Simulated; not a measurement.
Values are calculated unless marked as measured or tabulated.
Task: Spin polarisation of the 7s1 shell in the rutherfordium ion Rf3+. Start: [Rn] 5f14 7s(up 0.5, down 0.5); electrons of 7s are moved from spin down to spin up, other shells keep equal spins. Code: a radial shooting solver on a logarithmic mesh with Libxc functionals. Model: scalar-relativistic Kohn-Sham, BLYP, spin-polarised, spherical densities, finite nucleus; Fermi nuclear charge, rms radius of each element as measured or else 0.836 A^(1/3) + 0.57 fm. Estimate the energy gained and the exchange splitting at a moment of 1 Bohr magnetons.

Result: At moment 1 the spin-polarisation energy is -0.175 eV and the 7s exchange splitting 0.673 eV, that is 0.673 eV per Bohr magneton; E = -I m^2/4 would give I = 0.698 eV.

Cost: of two timed runs behind this, the shorter took 0.35 s of wall time and the longer 0.36 s, on one thread (processor not recorded).
